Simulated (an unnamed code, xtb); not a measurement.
Pulling on the O3–H4 bond in H2OSn (SMILES [OH][SnH]) (multiplicity 1 held, fragments rigid). Energies count from the point at 0.963 Å.
Geometry at that point (charge 0, multiplicity 1):
```xyz
4

Sn    -0.18386    -0.15026     0.19526
H     -1.45521     0.01474    -1.07213
O      1.21528     0.79939    -0.86933
H      0.92596     1.10307    -1.73634
```

Restricted levels (R-, RO-) in cc, def2 and unpolarised 6-31G sets keep to the state of the molecule at rest. Unrestricted levels (U-) break spin symmetry where that is lower. Curves can end on different states.

Frozen-core correlation. Filled d and f shells under p-block atoms count as core.

Run with the unnamed code with Gaussian orbitals; xtb for the GFN methods. Values without a source in brackets are computed. In def2 rows elements past Kr take small-core potentials, without spin–orbit coupling. The GFN methods have no spin term and hold the electronic entropy of 300 K.

Question: One of these levels gives 408.3 kJ/mol for the energy at R = 3.082 Å. Name it.
A. R-CCSD(T)/def2-SVP
B. U-HF/def2-SVP
C. GFN2-xTB
D. R-HF/def2-SVP

Answer: A, R-CCSD(T)/def2-SVP. The others give 528.7 (GFN2-xTB), 890.8 (R-HF/def2-SVP), 347.0 (U-HF/def2-SVP). With the bond stretched this far, CCSD(T) on a closed-shell reference breaks down and here falls below U-CCSD(T)/def2-SVP, so 408.3 kJ/mol reflects a failure of the method and is not the bond's true energy.

Doubts at one or more of the structures used: a restricted determinant that unrestricted orbitals would lower (R-HF/def2-SVP, R-CCSD(T)/def2-SVP); a spin-contaminated determinant (U-HF/def2-SVP); other coupled-cluster roots lie near (R-CCSD(T)/def2-SVP); T1 above 0.05 (R-CCSD(T)/def2-SVP).
